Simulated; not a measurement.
The iron ion Fe+, 25 electrons, occupied as [Ar] 3d6 4s1. All-electron calculation, scalar-relativistic Kohn-Sham, r2SCAN, spin-unpolarised, spherical densities, finite nucleus; meta-GGA in the generalised Kohn-Sham scheme; Fermi nuclear charge, rms radius 3.7377 fm. Program: a radial shooting solver on a logarithmic mesh with Libxc functionals.

Normalised radial functions P(r) = r R(r), r in bohr:

```
   r/bohr * 2p, o 3d (the largest magnitude, 2.01, reaches the edge; | marks zero, & curves that meet)
 0.004307 &
 0.005653 &
 0.007361 o*
 0.009662 o*
  0.01258 o *
  0.01651 o  *
   0.0215 o    *
  0.02823 o       *
  0.03675 o            *
  0.04824 o                  *
  0.06282 |o                        *
  0.08245 |o                                  *
   0.1074 | o                                          *
   0.1409 |   o                                               *
   0.1835 |      o                                               *
   0.2409 |         o                                        *
   0.3136 |              o                        *
   0.4117 |                   o    *
   0.5361 |            *          o
   0.7036 |   *                     o
   0.9162 |*                      o
    1.203 *                   o
    1.566 *              o
    2.055 *         o
    2.676 *     o
    3.513 *  o
    4.574 *o
    6.004 &
    7.819 &
```

2p: eigenvalue -713.34 eV, 0 radial nodes, <r> = 0.235 bohr, 90 % of the charge inside 0.385 bohr. 3d: eigenvalue -16.014 eV, 0 radial nodes, <r> = 1.11 bohr, 90 % of the charge inside 1.93 bohr.

Cost: the calculation behind this took 0.08 s on one thread (processor not recorded).
